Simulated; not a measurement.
Stepwise reaction of `C[N](C)[In]([F])[N](C)C` with hydrogen, as a gas-phase model of exchange steps in deposition or etching. ΔE in kJ/mol.

Program: an electronic-structure code. Geometries: PBE0-D4/def2-TZVP. ΔE: electronic, gas phase. CBS: MP2 limit from def2 TZ/QZ plus the TZ coupled-cluster correction, frozen cores. This one scheme is used for every species. DFT in def2-TZVPP. B3LYP here is the variant with VWN-RPA as its local correlation; programs differ in this. def2 core potentials past Kr. For In outer-core shells are correlated without core-valence functions, which leaves a few kJ/mol of doubt a bond. Each species was taken in one conformer, which may not be the lowest.

```csv
step,reaction,PBE-D4,B3LYP-D4,ωB97M-V,CCSD(T)/CBS
1,`C[N](C)[In]([F])[N](C)C` + H₂ → `C[N](C)[InH][F]` + `CNC`,-33.8,-34.8,-38.8,-22.7
```

Q: Give the row of step 2, `C[N](C)[InH][F]` + H₂ → `[F][InH2]` + `CNC`. (An estimate is asked.)

A: Computed: 
| step | reaction | PBE-D4 | B3LYP-D4 | ωB97M-V | CCSD(T)/CBS |
| --- | --- | --- | --- | --- | --- |
| 2 | `C[N](C)[InH][F]` + H₂ → `[F][InH2]` + `CNC` | -7.1 | -10.0 | -14.2 | 2.5 |

Q: By hand: ΔE of the 2 steps together at CCSD(T)/CBS.

A: (-22.7) + (2.5) = -20.2 kJ/mol, or -10.1 kJ/mol a step.

In ΔE each step is higher than the one before. PBE-D4 differs from CCSD(T)/CBS by -11.1 to -9.6 kJ/mol a step. Only this route is followed, and other bonds may react first. Isolated molecules leave out the surface, adducts and barriers. Largest T1 diagnostic: 0.016.

Wall-clock times of runs on species here (2 to 20 atoms): PBE-D4/def2-TZVPP single point (5 runs), 0.1 to 3.8 s each on 2 to 4 threads, plus one NVIDIA H100 GPU for one of the runs; PBE0-D4/def2-TZVP vibrational analysis (4 runs), 0.15 s to 2 min each on 2 to 4 threads. They ran on AMD EPYC 7R13 or Intel Xeon Platinum 8488C (where recorded). Some hosts and some GPUs were shared with other jobs. The program was a development build.
